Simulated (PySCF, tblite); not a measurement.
Isomers of C6H7NO2Si, one GFN2-xTB conformer each. Single-point energies are computed at PBE0/pcSseg-1 (PySCF, gas phase, no added dispersion term), electronic only.

```tsv
SMILES	GFN2-xTB relative energy (kJ/mol)
N#CC[C@@H]([SiH3])C(=C=O)C=O	59.3
C=C1O[Si@@H](C#N)C=C[C@@H]1O	0.0
C#CC[Si@](C)(C#N)C(=O)O	215.1
```

Conformers: `[N:1]#[C:2][CH2:3][C@@H:4]([SiH3:5])[C:6](=[C:7]=[O:8])[CH:9]=[O:10]` with C2–C3–C4–Si5 -73°, C3–C4–C6–C7 72°, C4–C6–C9–O10 -7°; `[CH2:1]=[C:2]1[O:3][Si@@H:4]([C:5]#[N:6])[CH:7]=[CH:8][C@@H:9]1[OH:10]` with C8–C9–O10–H -174°, C1–C2–O3–Si4 169°, C2–O3–Si4–C5 -145°, O3–Si4–C7–C8 35°, C7–C8–C9–O10 55°; `[CH:1]#[C:2][CH2:3][Si@:4]([CH3:5])([C:6]#[N:7])[C:8](=[O:9])[OH:10]` with C2–C3–Si4–C5 53°, C3–Si4–C8–O9 1°, Si4–C8–O10–H -179°.

Question: What does PBE0/pcSseg-1 give for the same structures?

Answer: 
```csv
SMILES,PBE0/pcSseg-1 E (Eh),PBE0/pcSseg-1 (kJ/mol),GFN2-xTB (kJ/mol),point group
C=C1O[Si@@H](C#N)C=C[C@@H]1O,-726.84334,0.0,0.0,C1
C#CC[Si@](C)(C#N)C(=O)O,-726.82436,49.8,215.1,C1
N#CC[C@@H]([SiH3])C(=C=O)C=O,-726.79829,118.3,59.3,C1
```

Both levels put the same isomer lowest; measured from each level's own lowest isomer, the values differ by up to 165.3 kJ/mol (C#CC[Si@](C)(C#N)C(=O)O: 215.1 against 49.8). As drawn, the lowest has an O–H bond and an Si–O bond, which the highest lacks; the highest has a C=O bond and cumulated double bonds, which the lowest lacks.

Question: Which frontier levels, dipoles and rotational constants go with these structures?

Answer: 
```tsv
SMILES	HOMO (eV, PBE0/pcSseg-1)	LUMO (eV)	dipole (D)	A, B, C (MHz)
C=C1O[Si@@H](C#N)C=C[C@@H]1O	-7.29	-1.41	5.43	2084, 909.3, 770.5
C#CC[Si@](C)(C#N)C(=O)O	-7.91	-1.27	3.71	1522, 776.0, 674.4
N#CC[C@@H]([SiH3])C(=C=O)C=O	-7.96	-2.29	4.11	1378, 1000, 839.5
```

Question: What happens when harmonic zero-point energies from GFN2-xTB frequencies are added?

Answer: 
| SMILES | ZPE (kJ/mol) | electronic (kJ/mol) | with ZPE (kJ/mol) |
| --- | --- | --- | --- |
| C=C1O[Si@@H](C#N)C=C[C@@H]1O | 307.4 | 0.0 | 0.0 |
| C#CC[Si@](C)(C#N)C(=O)O | 299.2 | 49.8 | 41.6 |
| N#CC[C@@H]([SiH3])C(=C=O)C=O | 293.1 | 118.3 | 104.0 |

The zero-point energies span 14.3 kJ/mol. The order is unchanged.

Wall time of the runs with 17 atoms in the input: PBE0/pcSseg-1 NMR shielding in PySCF (3 runs), 28 to 78 s each. They ran on one thread of various Arm Neoverse and Intel Xeon processors. The times give a sense of scale. The hosts were shared, so the times are rough.
